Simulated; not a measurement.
All-electron atom: Po IV in [Xe] 4f14 5d9.5 6s2 6p1 5f0.5 (fractional occupations, a model configuration). All-electron calculation, Dirac Kohn-Sham, exchange-only LDA, spin-unpolarised, spherical densities, point nucleus; open shells fill j = l - 1/2 first. Program: a radial shooting solver on a logarithmic mesh with Libxc functionals.

Normalised radial functions P(r) = r R(r) (large component), r in bohr:

```
   r/bohr * 5p1/2, o 5p3/2, + 6p1/2 (the largest magnitude, 1.13, reaches the edge; | marks zero, & curves that meet)
0.0008258                             &
 0.001324                             &
 0.002122                             &*
 0.003403                             &*
 0.005499                             |&*
 0.008816                             |+o *
  0.01413                             | + o *
  0.02284                             |  +   o*
  0.03662                             |  +    &
  0.05871                             +*  o
  0.09412                   *  o  +   |
   0.1521                    o *   +  |
   0.2439                             |    +    o   *
   0.3909                             | +     *   o
   0.6318   *     o          +        |
    1.013  o *                        +
    1.624                    o  *     |                +
    2.603                            o*              +
    4.207                             &   +
    6.745                             &
    10.81                             &
```

5p1/2: eigenvalue -157.12 eV, 3 radial nodes at r = 0.0609, 0.180, 0.439 bohr, <r> = 0.857 bohr, 90 % of the charge inside 1.23 bohr. 5p3/2: eigenvalue -129.56 eV, 3 radial nodes at r = 0.0698, 0.199, 0.480 bohr, <r> = 0.944 bohr, 90 % of the charge inside 1.36 bohr. 6p1/2: eigenvalue -33.100 eV, 4 radial nodes at r = 0.0607, 0.179, 0.425, 1.02 bohr, <r> = 2.18 bohr, 90 % of the charge inside 3.14 bohr.

Timing: the run behind this took 0.3 s of wall time on one thread of Arm Neoverse N1. The host was shared with other jobs, which can slow a run.
